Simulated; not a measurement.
**Ligand exchange: C2H2Cl2Sn + CH7ClSi2 → C2H3ClSn + CH6Cl2Si2**

Gas-phase species: C2H2Cl2Sn `C#[C][SnH]([Cl])[Cl]`, singlet; CH7ClSi2 `[SiH3]C[SiH2]Cl`, singlet; C2H3ClSn `C#[C][SnH2][Cl]`, singlet; CH6Cl2Si2 `Cl[SiH2]C[SiH2]Cl`, singlet. The partners trade Cl for H: Sn–Cl and Si–H bonds give way to Sn–H and Si–Cl.

Shapes, held fixed at every level: PBE0-D4/def2-TZVP. Flexible molecules stand in one conformer, not always the lowest. Programs: an electronic-structure code. Electronic energies: no zero-point or thermal term.

```tsv
level	kind	ΔE (kJ/mol)	less CCSD(T)/def2-TZVPP
HF/def2-SVP	Hartree–Fock	-3.5	+9.2
HF/def2-TZVPP	Hartree–Fock	-8.5	+4.2
r2SCAN-D4/def2-TZVPP	meta-GGA	-11.6	+1.1
BHLYP-D4/def2-TZVPP	global hybrid	-9.3	+3.4
PBE0-D4/def2-TZVPP	global hybrid	-12.4	+0.3
B2PLYP/def2-TZVPP	double hybrid	-10.3	+2.4
CCSD/def2-TZVPP	coupled cluster or CI	-13.4	-0.7
CCSD(T)/def2-TZVPP	coupled cluster or CI	-12.7	0.0
```

The highest level, CCSD(T)/def2-TZVPP, gives ΔE = -12.7 kJ/mol; the levels span -13.4 to -3.5. The column of differences is taken from that level and isn't an error. No measured value is set beside it here. For atoms past krypton def2 sets carry core potentials with scalar relativity. Outer-core shells of Sn are correlated, in sets that cover them unevenly.

Time and hardware: 27 timed runs behind this (inputs of 7 to 11 atoms) took 2.5 s to 3.5 min of wall time each (median 8.5 s), on 2 to 4 threads of Arm Neoverse V2 (where recorded), plus one NVIDIA H100 GPU for 3 of the runs. Some hosts and some GPUs were shared, so the times are rough. The program was a development build.
